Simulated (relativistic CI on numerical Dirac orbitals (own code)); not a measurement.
# Level scheme of Rf LXXVII

These numbers are calculated, not measured: Dirac-Coulomb-Breit CI, orbitals from a KLI potential per configuration, model QED (radiative potential, 1s self-energy scaled to tabulated hydrogen-like ionisation energies), unscaled Slater integrals (own radial code, finite nucleus).

Configuration list (outside the closed core [Ne]): 3s2 3p6 3d10, 3s2 3p6 3d9 4s, 3s2 3p6 3d9 4p, 3s2 3p6 3d9 4d, 3s2 3p5 3d10 4s, 3s2 3p6 3d9 4f, 3s2 3p6 3d8 4s2, 3s2 3p5 3d10 4p, 3s2 3p6 3d8 4s 4p, 3s2 3p5 3d10 4d, 3s2 3p6 3d8 4s 4d, 3s2 3p6 3d9 5s, 3s2 3p6 3d8 4p2, 3s2 3p5 3d9 4s2, 3s2 3p5 3d10 4f, 3s2 3p6 3d9 5p, 3s 3p6 3d10 4s, 3s2 3p6 3d8 4p 4d, 3s2 3p6 3d9 5d, 3s2 3p5 3d9 4s 4p, 3s2 3p6 3d9 5f, 3s2 3p6 3d9 5g, 3s2 3p6 3d8 4d2, 3s 3p6 3d10 4p, 3s2 3p5 3d9 4s 4d, 3s2 3p5 3d9 4p2, 3s2 3p4 3d10 4s2, 3s2 3p6 3d9 6s, 3s 3p6 3d9 4s2, 3s2 3p5 3d10 5s, 3s 3p6 3d10 4d, 3s2 3p5 3d9 4p 4d, 3s2 3p6 3d9 6p, 3s2 3p6 3d9 6d, 3s2 3p4 3d10 4s 4p, 3s2 3p5 3d10 5p. Levels of other configurations are missing.

```tsv
No.	Configuration	Term	J	E (eV)	%	Lifetime (s)	jj configuration (%)
41	3s2 3p6 3d9 4d	1S	0	4941.11	63	6.27e-14	3d3/2^3 3d5/2^6 4d3/2 (93)
42	3s2 3p6 3d9 4f	3H°	6	4962.29	100	2.20e-12	3d5/2^5 4f7/2 (100)
43	3s2 3p6 3d9 4f	1D°	2	4965.16	54	2.03e-12	3d5/2^5 4f7/2 (99)
44	3s2 3p6 3d9 4f	3F°	4	4972.70	65	2.12e-12	3d5/2^5 4f7/2 (100)
45	3s2 3p6 3d9 4f	3G°	5	4975.17	83	2.07e-12	3d5/2^5 4f7/2 (100)
46	3s2 3p6 3d9 4f	1F°	3	4976.32	46	2.04e-12	3d5/2^5 4f7/2 (99)
47	3s2 3p6 3d9 4d	3P	1	5006.73	51	7.57e-13	3d3/2^3 3d5/2^6 4d5/2 (100)
48	3s2 3p6 3d9 4f	1P°	1	5009.05	46	6.91e-16	3d5/2^5 4f7/2 (95)
49	3s2 3p6 3d9 4d	3G	4	5010.92	49	7.55e-13	3d3/2^3 3d5/2^6 4d5/2 (100)
50	3s2 3p6 3d9 4d	3D	2	5014.43	50	6.91e-13	3d3/2^3 3d5/2^6 4d5/2 (100)
51	3s2 3p6 3d9 4d	3F	3	5017.27	50	7.33e-13	3d3/2^3 3d5/2^6 4d5/2 (100)
52	3s2 3p5 3d10 4p	3D	3	5253.60	100	5.30e-14	3p3/2^3 4p3/2 (100)
53	3s2 3p5 3d10 4p	1P	1	5254.02	56	5.47e-14	3p3/2^3 4p3/2 (100)
54	3s2 3p6 3d9 4f	3H°	4	5261.39	84	1.05e-12	3d3/2^3 3d5/2^6 4f5/2 (100)
55	3s2 3p5 3d10 4p	3P	2	5262.20	67	5.19e-14	3p3/2^3 4p3/2 (100)
56	3s2 3p6 3d9 4f	3F°	2	5265.97	52	1.05e-12	3d3/2^3 3d5/2^6 4f5/2 (99)
57	3s2 3p6 3d9 4f	3G°	3	5274.19	70	1.01e-12	3d3/2^3 3d5/2^6 4f5/2 (100)
58	3s2 3p5 3d10 4p	1S	0	5296.14	64	5.31e-14	3p3/2^3 4p3/2 (98)
59	3s2 3p6 3d9 4f	3P°	2	5299.02	50	2.12e-12	3d3/2^3 3d5/2^6 4f7/2 (99)
60	3s2 3p6 3d9 4f	1P°	1	5299.49	54	5.59e-16	3d3/2^3 3d5/2^6 4f5/2 (98)
61	3s2 3p6 3d9 4f	3H°	5	5303.61	47	2.13e-12	3d3/2^3 3d5/2^6 4f7/2 (100)
62	3s2 3p6 3d9 4f	3F°	3	5309.29	42	2.08e-12	3d3/2^3 3d5/2^6 4f7/2 (100)
63	3s2 3p6 3d9 4f	3G°	4	5311.35	46	2.07e-12	3d3/2^3 3d5/2^6 4f7/2 (100)
64	3s2 3p5 3d10 4d	3P°	0	5497.79	100	5.15e-14	3p3/2^3 4d3/2 (100)
65	3s2 3p5 3d10 4d	3P°	1	5504.66	57	1.29e-14	3p3/2^3 4d3/2 (100)
66	3s2 3p5 3d10 4d	3F°	3	5505.15	53	4.73e-14	3p3/2^3 4d3/2 (100)
67	3s2 3p5 3d10 4d	3D°	2	5510.78	54	4.77e-14	3p3/2^3 4d3/2 (100)
68	3s2 3p5 3d10 4d	3F°	4	5627.68	100	1.13e-13	3p3/2^3 4d5/2 (100)
69	3s2 3p5 3d10 4d	1P°	1	5631.32	62	1.62e-15	3p3/2^3 4d5/2 (100)
70	3s2 3p5 3d10 4d	1D°	2	5631.41	47	1.18e-13	3p3/2^3 4d5/2 (100)
71	3s2 3p5 3d10 4d	3D°	3	5636.38	71	1.15e-13	3p3/2^3 4d5/2 (100)
72	3s2 3p5 3d10 4f	3D	1	5871.48	100	1.39e-13	3p3/2^3 4f5/2 (100)
73	3s2 3p5 3d10 4f	3G	4	5880.60	54	1.20e-13	3p3/2^3 4f5/2 (100)
74	3s2 3p5 3d10 4f	3D	2	5882.52	57	1.29e-13	3p3/2^3 4f5/2 (95)
75	3s2 3p5 3d10 4f	3F	3	5887.92	52	1.25e-13	3p3/2^3 4f5/2 (100)
76	3s2 3p5 3d10 4f	3G	5	5916.12	100	1.28e-13	3p3/2^3 4f7/2 (100)
77	3s2 3p5 3d10 4f	1F	3	5923.20	45	1.38e-13	3p3/2^3 4f7/2 (100)
78	3s2 3p5 3d10 4f	3F	4	5929.86	71	1.31e-13	3p3/2^3 4f7/2 (100)
79	3s2 3p5 3d10 4f	1D	2	5934.34	64	6.86e-14	3p3/2^3 4f7/2 (95)
80	3s2 3p6 3d9 5s	3D	3	6133.85	100	1.27e-14	3d5/2^5 5s (100)
81	3s2 3p6 3d9 5s	1D	2	6135.11	60	1.27e-14	3d5/2^5 5s (100)
82	3s2 3p5 3d10 4s	3P°	0	6221.33	100	8.51e-15	3p1/2 3p3/2^4 4s (100)
83	3s2 3p6 3d9 5p	3P°	2	6222.93	49	1.37e-14	3d5/2^5 5p1/2 (100)
84	3s2 3p6 3d9 5p	3F°	3	6223.37	45	1.37e-14	3d5/2^5 5p1/2 (100)
85	3s2 3p5 3d10 4s	3P°	1	6224.14	66	6.60e-15	3p1/2 3p3/2^4 4s (100)
86	3s2 3p5 3d10 4p	3D	1	6400.77	73	8.18e-15	3p1/2 3p3/2^4 4p1/2 (99)
87	3s2 3p5 3d10 4p	3P	0	6428.73	64	8.91e-15	3p1/2 3p3/2^4 4p1/2 (99)
88	3s2 3p6 3d9 5s	3D	2	6471.45	60	1.26e-14	3d3/2^3 3d5/2^6 5s (100)
89	3s2 3p6 3d9 5s	3D	1	6471.56	99	1.36e-14	3d3/2^3 3d5/2^6 5s (99)
90	3s2 3p6 3d9 5p	3F°	4	6531.80	100	3.79e-14	3d5/2^5 5p3/2 (100)
91	3s2 3p6 3d9 5p	1D°	2	6533.22	44	3.76e-14	3d5/2^5 5p3/2 (100)
92	3s2 3p6 3d9 5p	1P°	1	6533.57	57	2.02e-14	3d5/2^5 5p3/2 (100)
93	3s2 3p6 3d9 5p	3D°	3	6535.50	71	3.76e-14	3d5/2^5 5p3/2 (100)
94	3s2 3p6 3d9 5p	3F°	2	6559.51	73	1.36e-14	3d3/2^3 3d5/2^6 5p1/2 (100)
95	3s2 3p6 3d9 5p	3D°	1	6561.89	48	1.06e-14	3d3/2^3 3d5/2^6 5p1/2 (100)
96	3s 3p6 3d10 4s	3S	1	6645.30	66	1.07e-14	3s 4s (66)
97	3s2 3p6 3d9 5d	3G	4	6653.01	50	2.83e-14	3d5/2^5 5d3/2 (100)
98	3s2 3p6 3d9 5d	3P	1	6653.54	33	1.60e-14	3d5/2^5 5d3/2 (67)
99	3s2 3p6 3d9 5d	3D	2	6654.55	50	2.85e-14	3d5/2^5 5d3/2 (100)
100	3s2 3p6 3d9 5d	3F	3	6656.06	50	2.84e-14	3d5/2^5 5d3/2 (100)
101	3s 3p6 3d10 4s	1S	0	6667.46	94	8.76e-15	3s 4s (94)
102	3s2 3p6 3d9 5d	1P	1	6712.94	57	1.90e-14	3d5/2^5 5d5/2 (100)
103	3s2 3p6 3d9 5d	3G	5	6713.62	100	1.95e-14	3d5/2^5 5d5/2 (100)
104	3s2 3p6 3d9 5d	3D	3	6716.84	61	1.96e-14	3d5/2^5 5d5/2 (100)
105	3s2 3p6 3d9 5d	1D	2	6717.56	49	1.97e-14	3d5/2^5 5d5/2 (100)
106	3s2 3p6 3d9 5d	3F	4	6718.06	81	1.96e-14	3d5/2^5 5d5/2 (100)
107	3s2 3p6 3d9 5d	1S	0	6742.58	48	1.95e-14	3d5/2^5 5d5/2 (93)
108	3s2 3p6 3d9 5f	3P°	0	6823.72	100	1.06e-14	3d5/2^5 5f5/2 (100)
109	3s2 3p6 3d9 5f	3P°	1	6826.39	63	1.03e-14	3d5/2^5 5f5/2 (98)
110	3s2 3p6 3d9 5f	3H°	5	6827.74	52	1.07e-14	3d5/2^5 5f5/2 (100)
```

Energies count from the lowest computed level; ° marks odd parity; lifetimes are radiative, by E1, M1, E2, M2 decay to levels of this space only. Filled j subshells are mostly left out of the jj labels.

The mean weight of the leading LS term, summed over parents, in these 70 levels is 65 %, and that of the leading jj configuration (from the same eigenvectors) 98 %, so jj coupling describes them better and the LS labels are nominal.

At this charge energies of transitions that change n are usually good to better than 1 %, and those within a shell (Δn = 0) to a few per cent.

LS names give the leading component of a level, which can be under half, so a name can repeat, a term be missing and a line seem to break the LS rules.

The run behind this took 4.3 s (wall time) on one thread (processor not recorded).
